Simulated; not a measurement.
Values are calculated unless marked as measured or tabulated.
Kr IV, configuration [Ar] 3d10 4s2 4p3 (the NIST ground configuration).

Code: a radial shooting solver on a logarithmic mesh with Libxc functionals. Model: scalar-relativistic Kohn-Sham, BP86, spin-polarised, spherical densities, point nucleus; open shells are filled with parallel spins first.

Energy parts (eV):
| part | energy |
|---|---|
| total | -75871.901 |
| kinetic | 77611.867 |
| electron-nucleus | -181679.134 |
| Hartree | 30808.921 |
| exchange-correlation | -2613.555 |

Orbitals (lengths in bohr, moments of r in powers of bohr; r(max) is where P^2 peaks; r(90%) holds 90 % of the orbital's charge):
| orbital | occ. | eigenvalue (eV) | r(max) | r(90%) |
|---|---|---|---|---|
| 1s up | 1 | -14203.66 | 0.02708 | 0.0742 |
| 1s down | 1 | -14203.38 | 0.02708 | 0.0742 |
| 2s up | 1 | -1905.764 | 0.1542 | 0.284 |
| 2s down | 1 | -1905.607 | 0.1542 | 0.284 |
| 2p up | 3 | -1689.845 | 0.1234 | 0.261 |
| 2p down | 3 | -1689.580 | 0.1234 | 0.261 |
| 3s up | 1 | -304.4594 | 0.4667 | 0.788 |
| 3s down | 1 | -304.0956 | 0.4669 | 0.788 |
| 3p up | 3 | -235.7011 | 0.4629 | 0.824 |
| 3p down | 3 | -235.2884 | 0.4631 | 0.822 |
| 3d up | 5 | -121.9052 | 0.4107 | 0.908 |
| 3d down | 5 | -121.3962 | 0.4107 | 0.902 |
| 4s up | 1 | -60.5770 | 1.303 | 2.13 |
| 4s down | 1 | -57.1573 | 1.291 | 2.14 |
| 4p up | 3 | -44.7558 | 1.450 | 2.43 |
| 4p down | 0 | -41.3433 | 1.445 | 2.48 |
| 4d up | 0 | -23.1674 | 1.925 | 3.40 |
| 4d down | 0 | -20.5909 | 2.012 | 3.68 |
| 5s up | 0 | -20.3539 | 3.104 | 4.77 |

The highest occupied level is 4p up at -44.756 eV. The density falls to 0.001 e/bohr^3 at r = 3.23 bohr. Spin moment in Bohr magnetons: 3. Summed over all electrons, <r^2> = 20.87 bohr^2, which gives a Langevin (diamagnetic) susceptibility term of -16.5 x 10^-6 cm^3/mol.

Time and hardware: the calculation behind this took 0.18 s of wall time on one thread (processor not recorded).
